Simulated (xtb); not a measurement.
Someone meant to run GFN2-xTB (xtb 6.7.1) on C4H10O, charge +1, doublet, at a GFN2-xTB geometry (a state made from the parent by changing its charge; the spin is typed, not shown lowest).

Input for xtb:
```
$ xtb mol.xyz --gfn 2 --chrg 1 --uhf 1 --json

# file mol.xyz
15

C    -4.45943181   -0.05713842    0.26298629
C    -1.83326086    0.00051491   -0.76884594
C     0.18315360   -1.01951492    1.05957046
C     2.75302424   -0.73855900   -0.17147804
O     3.34760017    1.79877198   -0.26382693
H    -5.23261267   -1.97596476    0.38004040
H    -5.74163618    0.91824880   -1.03157453
H    -4.55405152    0.74945984    2.15310083
H    -1.18334244    1.95952890   -1.11211787
H    -1.75967243   -0.92674656   -2.62092120
H     0.15112624    0.04551343    2.82253190
H    -0.22899637   -3.00231466    1.46391187
H     2.81243780   -1.61632454   -2.06579030
H     4.17136489   -1.79493552    0.95791880
H     4.92367023    2.14154339   -1.12988099
```

The log (banner, timings and long lists left out):

```
   ID    Z sym.   atoms
    1    6 C      1-4
    2    8 O      5
    3    1 H      6-15

           -------------------------------------------------
          |                Calculation Setup                |
           -------------------------------------------------

molecular fragmentation (1/2 indicates fragments):
122222222222222
# atoms in fragment 1/2:     1    14
 fragment masses (1/2) :       12.01       62.11
CMA distance (Bohr)    :  10.275
constraining FC (au)   :  0.0500

           -------------------------------------------------
          |                 G F N 2 - x T B                 |
           -------------------------------------------------

          ...................................................
          :                      SETUP                      :
          :.................................................:
          :  # basis functions                  30          :
          :  # atomic orbitals                  30          :
          :  # shells                           20          :
          :  # electrons                        31          :
          :  max. iterations                   250          :
          :  Hamiltonian                  GFN2-xTB          :
          :  restarted?                      false          :
          :  GBSA solvation                  false          :
          :  PC potential                    false          :
          :  electronic temp.          300.0000000     K    :
          :  accuracy                    1.0000000          :
          :  -> integral cutoff          0.2500000E+02      :
          :  -> integral neglect         0.1000000E-07      :
          :  -> SCF convergence          0.1000000E-05 Eh   :
          :  -> wf. convergence          0.1000000E-03 e    :
          :  Broyden damping             0.4000000          :
          :  net charge                          1          :
          :  unpaired electrons                  1          :
          ...................................................

 iter      E             dE          RMSdq      gap      omega  full diag
   1    -12.6845897 -0.126846E+02  0.138E+01    0.18       0.0  T
   2      3.3517410  0.160363E+02  0.234E+01    2.05       1.0  T
   3     -8.2757458 -0.116275E+02  0.132E+01    0.06       1.0  T
   4    -11.4025061 -0.312676E+01  0.111E+01    0.28       1.0  T
   5    -12.7587633 -0.135626E+01  0.104E+01    0.09       1.0  T
[...]
         :: total energy             -15.281069266597 Eh    ::
[...]
    15   1 H        0.000     0.314     1.664     2.359

 Mol. C6AA /au·bohr⁶  :       2638.259347
 Mol. C8AA /au·bohr⁸  :      57121.231471
 Mol. α(0) /au        :         89.866184

Wiberg/Mayer (AO) data.
largest (>0.10) Wiberg bond orders for each atom

 ---------------------------------------------------------------------------
     #   Z sym  total        # sym  WBO       # sym  WBO       # sym  WBO
 ---------------------------------------------------------------------------
     1   6 C    2.672 --     6 H    0.742     8 H    0.721     7 H    0.714
                             2 C    0.315
     2   6 C    2.427 --    10 H    0.795     9 H    0.782     1 C    0.315
                             3 C    0.257
     3   6 C    2.437 --    11 H    0.783    12 H    0.780     4 C    0.312
                             2 C    0.257
     4   6 C    2.544 --    13 H    0.744    14 H    0.721     5 O    0.640
                             3 C    0.312
     5   8 O    1.692 --    15 H    0.897     4 C    0.640
     6   1 H    0.943 --     1 C    0.742
     7   1 H    0.930 --     1 C    0.714
     8   1 H    0.941 --     1 C    0.721
     9   1 H    0.943 --     2 C    0.782
    10   1 H    0.954 --     2 C    0.795
    11   1 H    0.939 --     3 C    0.783
    12   1 H    0.928 --     3 C    0.780
    13   1 H    0.924 --     4 C    0.744
    14   1 H    0.889 --     4 C    0.721
    15   1 H    0.900 --     5 O    0.897
 ---------------------------------------------------------------------------

Topologies differ in total number of bonds
Writing topology from bond orders to xtbtopo.mol

molecular dipole:
                 x           y           z       tot (Debye)
 q only:       -1.359      -1.215      -0.221
   full:       -1.247      -1.233      -0.256       4.504
molecular quadrupole (traceless):
                xx          xy          yy          xz          yz          zz
 q only:       48.539      -3.094     -26.321      -9.034      -4.788     -22.218
  q+dip:       48.005      -2.593     -26.356      -9.466      -4.368     -21.649
   full:       50.633      -3.084     -27.550      -9.707      -5.100     -23.083

           -------------------------------------------------
          | TOTAL ENERGY              -15.281069266597 Eh   |
          | GRADIENT NORM               0.207097331324 Eh/α |
          | HOMO-LUMO GAP               0.251456567344 eV   |
           -------------------------------------------------

normal termination of xtb
```

Task: Why isn't this the intended calculation, and what should change?

Result: Coordinates in bohr were typed where the program reads ångström. The run ends without an error, but with the wrong result: -15.28107 Eh against -17.21284 Eh for the correct input (1212.2 kcal/mol). Signs: gap 0.25 eV in place of 12.60 eV; gradient norm 0.207 Eh/bohr in place of 0.000 Eh/bohr. Mend: convert the coordinates to ångström or declare the unit.
```diff
-C    -4.45943181   -0.05713842    0.26298629
-C    -1.83326086    0.00051491   -0.76884594
-C     0.18315360   -1.01951492    1.05957046
-C     2.75302424   -0.73855900   -0.17147804
-O     3.34760017    1.79877198   -0.26382693
-H    -5.23261267   -1.97596476    0.38004040
-H    -5.74163618    0.91824880   -1.03157453
-H    -4.55405152    0.74945984    2.15310083
-H    -1.18334244    1.95952890   -1.11211787
-H    -1.75967243   -0.92674656   -2.62092120
-H     0.15112624    0.04551343    2.82253190
-H    -0.22899637   -3.00231466    1.46391187
-H     2.81243780   -1.61632454   -2.06579030
-H     4.17136489   -1.79493552    0.95791880
-H     4.92367023    2.14154339   -1.12988099
+C     -2.35982969    -0.03023635     0.13916635
+C     -0.97011987     0.00027248    -0.40685575
+C      0.09692071    -0.53950406     0.56070054
+C      1.45683769    -0.39082859    -0.09074227
+O      1.77147372     0.95186914    -0.13961120
+H     -2.76897938    -1.04563552     0.20110872
+H     -3.03834302     0.48591634    -0.54588573
+H     -2.40990028     0.39659707     1.13937189
+H     -0.62619785     1.03693804    -0.58850743
+H     -0.93117855    -0.49041316    -1.38693177
+H      0.07997256     0.02408467     1.49361956
+H     -0.12117966    -1.58875650     0.77466880
+H      1.48827799    -0.85532211    -1.09316915
+H      2.20739124    -0.94983897     0.50690880
+H      2.60549408     1.13325596    -0.59790727
```
